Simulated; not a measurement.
Reactions of C4H2Cl2Zr, SMILES `C#[C][Zr]([Cl])([Cl])[C]#C`.

Gas-phase electronic energies from the program, PBE0-D4/def2-TZVP geometries. CCSD(T)/CBS adds triple-zeta CCSD(T) − MP2 to the extrapolated MP2 energy (def2 sets, frozen cores). This one scheme is used for every species. Functionals use def2-TZVPP. Elements past krypton have def2 core potentials. For Zr outer-core shells are correlated without core-valence functions, which leaves a few kJ/mol of doubt a bond. One conformer a species, not always the lowest.

```json
{"reaction": "`C#[C][Zr]([Cl])([Cl])[C]#C` + H–F → `C#[C][Zr]([F])([Cl])[Cl]` + `C#C`", "PBE0-D4 (kJ/mol)": "-151", "CCSD(T)/CBS(def2) (kJ/mol)": "-147"}
{"reaction": "`C#[C][Zr]([Cl])([Cl])[C]#C` + `C#C[Si](Cl)(Cl)Cl` → `C#[C][Zr]([Cl])([Cl])[Cl]` + `C#C[Si](Cl)(Cl)C#C`", "PBE0-D4 (kJ/mol)": "-78", "CCSD(T)/CBS(def2) (kJ/mol)": "-79"}
{"reaction": "`C#[C][Zr]([Cl])([Cl])[C]#C` + CH₃OH → `C#[C][Zr]([Cl])([Cl])[O]C` + `C#C`", "PBE0-D4 (kJ/mol)": "-130", "CCSD(T)/CBS(def2) (kJ/mol)": "-135"}
{"reaction": "`C#[C][Zr]([Cl])([Cl])[C]#C` + `COCOC=O` → `C#[C][Zr]([Cl])([Cl])[O]C` + `C#CCOC=O`", "PBE0-D4 (kJ/mol)": "-153", "CCSD(T)/CBS(def2) (kJ/mol)": "-153"}
{"reaction": "`C#[C][Zr]([Cl])([Cl])[C]#C` + HCl → `C#[C][Zr]([Cl])([Cl])[Cl]` + `C#C`", "PBE0-D4 (kJ/mol)": "-136", "CCSD(T)/CBS(def2) (kJ/mol)": "-136"}
```

Largest T1 diagnostic: 0.016, for `C#[C][Zr]([F])([Cl])[Cl]`.

Wall times of runs on species here (2 to 12 atoms): PBE0-D4/def2-TZVPP single point (12 runs), 0.15 to 17 s each on 2 to 4 threads; PBE0-D4/def2-TZVP vibrational analysis (11 runs), 1.2 s to 3.9 min each on 2 to 4 threads, plus one NVIDIA H100 GPU for one of the runs. They ran on various AMD EPYC and Arm Neoverse processors (where recorded). Some hosts and some GPUs were shared, and the program was a development build.
